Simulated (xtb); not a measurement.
xtb input (GFN2-xTB):

```bash
xtb mol.xyz --gfn 2 --ohess tight --chrg -1 --uhf 0
```
mol.xyz:
```
13

C     -0.36278975     1.60366484    -0.10172716
B     -0.46444522     0.10307508    -0.03137296
C     -1.87427787    -0.72363655    -0.15264759
O      0.62575911    -0.80875474     0.12131946
C      1.92979641    -0.19439520     0.25902608
H     -1.24533212     2.19870691    -0.19998791
H      0.57000368     2.18354072    -0.00405873
H     -2.75054054    -0.03792827    -0.27852406
H     -1.87429924    -1.34809792    -1.06222428
H     -2.08543850    -1.32522347     0.67453538
H      2.16420800     0.34836471    -0.64631397
H      1.95662290     0.43680278     1.11740069
H      2.65417055    -1.04126462     0.31303607
```

Output:

```
           -------------------------------------------------
          |                Calculation Setup                |
           -------------------------------------------------

           -------------------------------------------------
          |                 G F N 2 - x T B                 |
           -------------------------------------------------

        Reference                      10.1021/acs.jctc.8b01176
      * Hamiltonian:
        H0-scaling (s, p, d)           1.850000    2.230000    2.230000
        zeta-weighting                 0.500000
      * Dispersion:
        s8                             2.700000
        a1                             0.520000
        a2                             5.000000
        s9                             5.000000
      * Repulsion:
        kExp                           1.500000    1.000000
        rExp                           1.000000
      * Coulomb:
        alpha                          2.000000
        third order                    shell-resolved
        anisotropic                    true
        a3                             3.000000
        a5                             4.000000
        cn-shift                       1.200000
        cn-exp                         4.000000
        max-rad                        5.000000

          ...................................................
          :                      SETUP                      :
          :.................................................:
          :  # basis functions                  28          :
          :  # atomic orbitals                  28          :
          :  # shells                           18          :
          :  # electrons                        30          :
          :  max. iterations                   250          :
          :  Hamiltonian                  GFN2-xTB          :
          :  restarted?                      false          :
          :  GBSA solvation                  false          :
          :  PC potential                    false          :
          :  electronic temp.          300.0000000     K    :
          :  accuracy                    1.0000000          :
          :  -> integral cutoff          0.2500000E+02      :
          :  -> integral neglect         0.1000000E-07      :
          :  -> SCF convergence          0.1000000E-05 Eh   :
          :  -> wf. convergence          0.1000000E-03 e    :
          :  Broyden damping             0.4000000          :
          :  net charge                         -1          :
          :  unpaired electrons                  0          :
          ...................................................

 iter      E             dE          RMSdq      gap      omega  full diag
   1    -15.7686136 -0.157686E+02  0.688E+00    7.32       0.0  T
   2    -15.8543131 -0.856995E-01  0.706E+00    4.23       1.0  T
   3    -16.1078969 -0.253584E+00  0.308E+00    5.09       1.0  T
   4    -16.1086254 -0.728539E-03  0.148E+00    4.55       1.0  T
   5    -16.1255729 -0.169474E-01  0.257E-01    4.89       1.0  T
   6    -16.1253230  0.249905E-03  0.186E-01    4.91       1.0  T
[...]

 * 3 distinct bonds (by element types)

   Z      Z             #   av. dist./Å        max./Å        min./Å
   1 H    6 C           8     1.0970835     1.1054776     1.0916921
   5 B    6 C           1     1.4350041     1.4350041     1.4350041
   6 C    8 O           1     1.3696408     1.3696408     1.3696408

           -------------------------------------------------
          |               Frequency Printout                |
           -------------------------------------------------
 projected vibrational frequencies (cm⁻¹)
eigval :       -0.00    -0.00    -0.00    -0.00     0.00     0.00
eigval :       71.83   109.64   148.08   224.29   289.31   399.97
eigval :      415.78   611.15   651.12   679.04   787.51   839.32
eigval :      868.35  1019.23  1106.18  1147.07  1179.71  1368.46
eigval :     1411.95  1436.81  1495.07  1527.02  1536.78  1544.71
eigval :     1574.59  2748.61  2783.56  2833.19  2894.86  2921.91
eigval :     2929.36  2946.78  2972.44
 reduced masses (amu)
   1: 10.97   2: 10.64   3: 10.03   4: 11.19   5:  9.43   6: 10.39   7:  1.47   8: 10.41
   9:  1.60  10:  8.76  11:  8.31  12:  8.68  13:  9.67  14:  1.99  15: 11.58  16:  3.36
  17:  6.56  18:  4.45  19:  4.32  20:  8.43  21: 12.96  22:  3.88  23:  5.51  24:  3.00
  25:  4.52  26:  3.97  27:  1.63  28:  1.69  29:  1.66  30:  1.69  31:  6.39  32:  1.86
  33:  1.80  34:  1.24  35:  2.00  36:  1.53  37:  1.92  38:  1.75  39:  1.43
 IR intensities (km·mol⁻¹)
   1:  0.02   2:  3.84   3: 13.74   4: 13.69   5: 12.21   6:  3.62   7:  0.04   8:  6.28
   9:  0.02  10:  9.68  11:  3.98  12: 16.89  13:  1.30  14: 13.43  15: 52.06  16: 12.80
  17: 22.93  18: 13.04  19: 39.13  20:167.69  21:166.34  22:  4.08  23: 15.60  24:  9.96
  25:130.87  26:147.78  27:  6.60  28:  1.24  29:  4.80  30:  3.99  31: 54.43  32:160.41
  33:113.19  34:184.79  35:371.90  36:263.30  37:184.84  38:150.35  39:123.53
 Raman intensities (Ä⁴*amu⁻¹)
   1:  0.00   2:  0.00   3:  0.00   4:  0.00   5:  0.00   6:  0.00   7:  0.00   8:  0.00
   9:  0.00  10:  0.00  11:  0.00  12:  0.00  13:  0.00  14:  0.00  15:  0.00  16:  0.00
  17:  0.00  18:  0.00  19:  0.00  20:  0.00  21:  0.00  22:  0.00  23:  0.00  24:  0.00
Molecule has the following symmetry elements: (sigma)
It seems to be the Cs point group
  25:  0.00  26:  0.00  27:  0.00  28:  0.00  29:  0.00  30:  0.00  31:  0.00  32:  0.00
  33:  0.00  34:  0.00  35:  0.00  36:  0.00  37:  0.00  38:  0.00  39:  0.00
 output can be read by thermo (or use thermo option).
 writing <g98.out> molden fake output.
 recommended (thermochemical) frequency scaling factor: 1.0
           -------------------------------------------------
          |             Thermodynamic Functions             |
           -------------------------------------------------

cs  symmetry found (for desy threshold:  0.10E+00) used in thermo

          ...................................................
          :                      SETUP                      :
          :.................................................:
          :  # frequencies                          33      :
          :  # imaginary freq.                       0      :
          :  linear?                             false      :
          :  only rotor calc.                    false      :
          :  symmetry                               cs      :
          :  rotational number                       1      :
          :  scaling factor                  1.0000000      :
          :  rotor cutoff                   50.0000000 cm⁻¹ :
          :  imag. cutoff                  -20.0000000 cm⁻¹ :
          :.................................................:

    mode    ω/cm⁻¹     T·S(HO)/kcal·mol⁻¹    T·S(FR)/kcal·mol⁻¹   T·S(vib)
   ------------------------------------------------------------------------
       1     71.83    -1.22321 ( 80.98%)    -0.94871 ( 19.02%)    -1.17101
       2    109.64    -0.97652 ( 95.85%)    -0.82360 (  4.15%)    -0.97018
       3    148.08    -0.80403 ( 98.72%)    -0.73465 (  1.28%)    -0.80314
       4    224.29    -0.57370 ( 99.75%)    -0.61175 (  0.25%)    -0.57379
       5    289.31    -0.44067 ( 99.91%)    -0.53638 (  0.09%)    -0.44075
   ------------------------------------------------------------------------

   temp. (K)  partition function   enthalpy   heat capacity  entropy
                                   cal/mol     cal/K/mol   cal/K/mol   J/K/mol
 298.15  VIB   55.0                 2807.966     18.326     17.182
         ROT  0.992E+05              888.752      2.981     25.843
         INT  0.545E+07             3696.718     21.307     43.025
         TR   0.578E+27             1481.254      4.968     38.676
         TOT                        5177.9718    26.2754    81.7007   341.8357

       T/K    H(0)-H(T)+PV         H(T)/Eh          T*S/Eh         G(T)/Eh
   ------------------------------------------------------------------------
    298.15    0.825162E-02    0.111848E+00    0.388186E-01    0.730296E-01
   ------------------------------------------------------------------------

         :::::::::::::::::::::::::::::::::::::::::::::::::::::
         ::                  THERMODYNAMIC                  ::
         :::::::::::::::::::::::::::::::::::::::::::::::::::::
         :: total free energy         -15.883666387562 Eh   ::
         ::.................................................::
         :: total energy              -15.956696034355 Eh   ::
         :: zero point energy           0.103596658036 Eh   ::
         :: G(RRHO) w/o ZPVE           -0.030567011243 Eh   ::
         :: G(RRHO) contrib.            0.073029646793 Eh   ::
         :::::::::::::::::::::::::::::::::::::::::::::::::::::

optimized geometry written to: xtbopt.xyz

           -------------------------------------------------
          | TOTAL ENERGY              -15.956696034355 Eh   |
          | TOTAL ENTHALPY            -15.844847753036 Eh   |
          | TOTAL FREE ENERGY         -15.883666387562 Eh   |
          | GRADIENT NORM               0.000140324355 Eh/α |
          | HOMO-LUMO GAP               5.370247867111 eV   |
           -------------------------------------------------

------------------------------------------------------------------------
------------------------------------------------------------------------
Note: The following floating-point exceptions are signalling: IEEE_UNDERFLOW_FLAG IEEE_DENORMAL
normal termination of xtb
 total:
 SCF:
 ANC optimizer:
 analytical hessian:
```

It need not be the lowest isomer of its formula. Whether it binds its extra electron was not tested at this geometry.
